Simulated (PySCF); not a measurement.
Changes within a family of molecules, several properties at once.

PySCF, CAM-B3LYP/def2-SVPD, density fitting, gas phase; each molecule at its own GFN2-xTB geometry, one conformer. Singlet excitations by full TDDFT with frozen cores and triplets by Tamm–Dancoff TDDFT. 

Torsions of the conformers computed, which needn't be the lowest (atom-mapped SMILES):
- `[O:1]=[C:2]([Cl:3])/[CH:4]=[CH:5]/[Cl:6]`: O1–C2–C4–C5 0°
- `[O:1]=[C:2]([Cl:3])/[CH:4]=[C:5](/[F:6])[Cl:7]`: O1–C2–C4–C5 0°
- `[CH2:1]=[CH:2]/[C:3](=[CH:4]\[Cl:5])[C:6](=[O:7])[Cl:8]`: C1–C2–C3–C4 180°, C2–C3–C6–O7 0°
- `[CH3:1][CH2:2]/[C:3]([Cl:4])=[CH:5]\[C:6](=[O:7])[Cl:8]`: C1–C2–C3–Cl4 -86°, C3–C5–C6–O7 -4°
- `[CH3:1][CH2:2]/[C:3](=[CH:4]/[Cl:5])[C:6](=[O:7])[Cl:8]`: C1–C2–C3–C4 -1°, C2–C3–C6–O7 178°
- `[O:1]=[C:2]([Cl:3])/[CH:4]=[C:5](/[Cl:6])[C:7]([F:8])([F:9])[F:10]`: O1–C2–C4–C5 0°, C4–C5–C7–F8 180°
- `[CH3:1]/[C:2]([Cl:3])=[CH:4]/[C:5](=[O:6])[Cl:7]`: C2–C4–C5–O6 0°
- `[CH3:1][O:2]/[C:3](=[CH:4]\[Cl:5])[C:6](=[O:7])[Cl:8]`: C1–O2–C3–C4 -1°, O2–C3–C6–O7 -1°
- `[CH2:1]=[CH:2]/[C:3]([Cl:4])=[CH:5]/[C:6](=[O:7])[Cl:8]`: C1–C2–C3–Cl4 0°, C3–C5–C6–O7 0°
- `[O:1]=[C:2]([Cl:3])/[CH:4]=[C:5](/[SiH3:6])[Cl:7]`: O1–C2–C4–C5 0°
- `[O:1]=[C:2]([Cl:3])/[C:4](=[CH:5]/[Cl:6])[C:7]([F:8])([F:9])[F:10]`: O1–C2–C4–C5 -1°, C2–C4–C7–F8 62°
- `[CH3:1]/[C:2](=[CH:3]/[Cl:4])[C:5](=[O:6])[Cl:7]`: C1–C2–C5–O6 173°
- `[O:1]=[C:2]([Cl:3])/[C:4]([SiH3:5])=[CH:6]\[Cl:7]`: O1–C2–C4–Si5 -174°

Reference: `O=C(Cl)/C=C/Cl`, with HOMO energy -9.78 eV, LUMO energy -1.59 eV, lowest singlet excitation 4.47 eV, lowest triplet excitation 3.33 eV, mean polarisability 71.8 au and dipole moment 2.33 D.

Changes against it:

| molecule | change | Δ HOMO energy (eV) | Δ LUMO energy (eV) | Δ lowest singlet excitation (eV) | Δ lowest triplet excitation (eV) | Δ mean polarisability (au) | Δ dipole moment (D) |
| --- | --- | --- | --- | --- | --- | --- | --- |
| CC/C(=C/Cl)C(=O)Cl | H replaced by C2H5 | +0.56 | +0.34 | -0.31 | -0.09 | +20.8 | +1.62 |
| O=C(Cl)/C=C(/Cl)C(F)(F)F | H replaced by CF3 | -0.49 | -0.64 | -0.28 | -0.14 | +12.9 | +0.80 |
| C/C(Cl)=C/C(=O)Cl | H replaced by CH3 | +0.28 | +0.29 | -0.17 | +0.07 | +11.6 | +2.11 |
| CO/C(=C\Cl)C(=O)Cl | H replaced by OCH3 | +1.07 | +0.42 | +0.18 | -0.26 | +14.1 | +0.83 |
| C=C/C(Cl)=C/C(=O)Cl | H replaced by vinyl | +0.69 | -0.32 | -0.41 | -0.64 | +29.6 | +2.32 |
| O=C(Cl)/C=C(/[SiH3])Cl | H replaced by SiH3 | +0.16 | -0.06 | -0.44 | -0.05 | +26.1 | +1.69 |
| O=C(Cl)/C(=C/Cl)C(F)(F)F | H replaced by CF3 | -0.47 | -0.39 | 0.00 | +0.08 | +11.2 | -0.30 |
| C/C(=C/Cl)C(=O)Cl | H replaced by CH3 | +0.52 | +0.26 | -0.29 | -0.14 | +9.4 | +1.37 |
| O=C(Cl)/C([SiH3])=C\Cl | H replaced by SiH3 | +0.11 | +0.01 | -0.31 | +0.02 | +23.4 | +0.77 |

Rows whose labels were lost:

| row | Δ HOMO energy (eV) | Δ LUMO energy (eV) | Δ lowest singlet excitation (eV) | Δ lowest triplet excitation (eV) | Δ mean polarisability (au) | Δ dipole moment (D) |
| --- | --- | --- | --- | --- | --- | --- |
| P | +0.34 | +0.20 | +0.01 | -0.02 | +23.9 | +0.23 |
| Q | +1.07 | 0.00 | 0.00 | -0.60 | +24.3 | -0.06 |
| R | -0.14 | +0.07 | 0.00 | +0.14 | -1.1 | -0.29 |

Problem. Which row belongs to which of `O=C(Cl)/C=C(/F)Cl` (H replaced by F), `C=C/C(=C\Cl)C(=O)Cl` (H replaced by vinyl) and `CC/C(Cl)=C\C(=O)Cl` (H replaced by C2H5)?

Solution. P = `CC/C(Cl)=C\C(=O)Cl`, Q = `C=C/C(=C\Cl)C(=O)Cl` and R = `O=C(Cl)/C=C(/F)Cl`. P and Q are told apart most clearly by the HOMO energy (+0.34 against +1.07 eV); P and R are told apart most clearly by the mean polarisability (+23.9 against -1.1 au); Q and R are told apart most clearly by the mean polarisability (+24.3 against -1.1 au).

Problem. Which row has the smallest HOMO–LUMO gap and which the largest, and does the HOMO or the LUMO shift more there?

Solution. Smallest, counted from the reference: Q, -1.07 eV (HOMO +1.07, LUMO 0.00), the larger shift being that of the HOMO. Largest: R, +0.21 eV (HOMO -0.14, LUMO +0.07), the larger shift being that of the HOMO.

Problem. Fit a straight line for the change of the HOMO energy against that of the LUMO energy over the labelled rows, and test it on P, Q and R.

Solution. Over the 9 labelled rows the slope is 1.03 eV/eV, the intercept +0.28 eV, r = 0.75 and the standard error 0.37 eV. P: predicted +0.49, computed +0.34 eV; Q: predicted +0.28, computed +1.07 eV; R: predicted +0.35, computed -0.14 eV. The mean miss is 0.48 eV, against 0.43 eV for guessing the labelled rows' mean: the line is of no use for them.

Cost: 13 timed runs behind this (TDDFT CAM-B3LYP/def2-SVPD; inputs of 8 to 14 atoms) took 19 s to 2.8 min of wall time each (median 55 s), on one thread of various AMD EPYC, Arm Neoverse and Intel Xeon processors (where recorded). Some hosts were shared with other jobs, which can slow a run.
